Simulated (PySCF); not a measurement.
Isomers of C2H8B2. Isolated molecules, 0 K electronic values unless said otherwise. One relaxed conformer stands for each flexible species; it need not be the lowest. Strings in code marks are SMILES.

Quantity: vertical ionisation energy (energy after one electron is removed minus that of the parent at the parent's geometry), in eV.

Level 1: ωB97X-D3(BJ)/def2-TZVP // B3LYP-D3(BJ)/def2-TZVP (PySCF)
Level 2: PBE/6-31G* // B3LYP-D3(BJ)/def2-TZVP (PySCF)
Level 3: minus the HOMO energy of HF/3-21G // B3LYP-D3(BJ)/def2-TZVP (PySCF)
Level 4: minus the HOMO energy of HF/6-31G* // B3LYP-D3(BJ)/def2-TZVP (PySCF)

```tsv
species	level 2	level 3	level 4
`BC(B)C`	10.35	11.83	11.77
`BBCC`	9.72	11.21	11.16
`BB(C)C`	9.38	10.84	10.81
```

**Question.** What does level 1 give for each, and how far do the other levels lie from it on average?

**Answer.** 
- `BC(B)C`: 11.04
- `BBCC`: 10.48
- `BB(C)C`: 10.09
Mean absolute difference from level 1, which has limits of its own, over these rows (drawn at random from the members that have all these levels): level 2 0.72 eV, level 3 0.76 eV, level 4 0.71 eV.
